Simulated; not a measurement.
Kinetic energies: the exact non-interacting value of the Kohn-Sham orbitals and orbital-free approximations, in hartree. Species: Cr14+ [Ne]; Tc2+ [Kr] 4d5; Mc [Rn] 5f14 6d10 7s2 7p3. All-electron calculation, non-relativistic Kohn-Sham, PBE, spin-polarised, spherical densities, point nucleus. Program: a radial shooting solver on a logarithmic mesh with Libxc functionals. Every spin shell is full or empty, so the densities are truly spherical. Functionals are evaluated on that one density, not self-consistently.

| functional | Cr14+ | Tc2+ | Mc |
|---|---|---|---|
| exact | 956.910 | 4203.72 | 43582.6 |
| Thomas-Fermi | 893.86 | 3971.3 | 41795 |
| von Weizsacker | 564.88 | 1837.7 | 13650 |
| TF + vW | 1458.7 | 5809.0 | 55445 |
| TF + vW/9 | 956.62 | 4175.5 | 43311 |
| TF + vW/5 | 1006.8 | 4338.8 | 44525 |
| APBEK | 963.59 | 4209.8 | 43603 |
| Perdew 92 | 956.75 | 4175.9 | 43314 |
| Thakkar | 960.08 | 4182.5 | 43201 |
| Pearson | 946.85 | 4163.5 | 43261 |
| LKT | 1247.4 | 5060.2 | 49636 |

Time and hardware: 3 timed runs behind this took 0.1 to 0.4 s of wall time each, on one thread (processor not recorded).
